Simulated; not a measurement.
Reaction (substitution at a C–Ge bond): `[OH][GeH2][CH2][GeH2][OH]` + HCl → `[OH][GeH2][CH2]Cl` + `[OH][GeH3]`

Isolated molecules relaxed with PBE0-D4/def2-TZVP; ΔE leaves out vibrations. CCSD(T)/CBS is the MP2 limit (def2-TZVPP, def2-QZVPP) plus CCSD(T) − MP2 in def2-TZVPP, frozen cores. This one scheme is used for every species. Functionals use def2-TZVPP. For Ge outer-core shells are correlated without core-valence functions, which leaves a few kJ/mol of doubt a bond. Scalar relativity is left out up to krypton. Each species was taken in one conformer, which may not be the lowest.

```tsv
species	r2SCAN-D4 energy (Eh)
`[OH][GeH2][CH2][GeH2][OH]`	-4347.39863
HCl	-460.78592
`[OH][GeH2][CH2]Cl`	-2653.52460
`[OH][GeH3]`	-2154.62711
```

Q: Work out ΔE.

A: ΔE = (-2653.52460) + (-2154.62711) − (-4347.39863) − (-460.78592) = 0.03284 Eh = +0.89 eV. CCSD(T)/CBS gives +0.96 eV.

Largest T1 diagnostic among the species: 0.011.

From PBE to PBE0 (25 % exact exchange), in def2-TZVPP and without D4, ΔE moves by +0.04 eV. The D4 term adds +0.09 eV with B3LYP and +0.05 eV with PBE0; it sums over pairs of atoms, weighted by their polarisabilities, and B3LYP, whose exchange is more repulsive, gets the larger term.

B3LYP here is the variant with VWN-RPA as its local correlation; programs differ in this.

Wall times of runs on species here: PBE0-D4/def2-TZVP relaxation (4 runs), 0.65 s to 1.7 min each. They ran on 2 to 4 threads of various AMD EPYC, Arm Neoverse and Intel Xeon processors (where recorded), plus one NVIDIA H100 GPU for one of the runs. Some shared hosts and GPUs; development build.
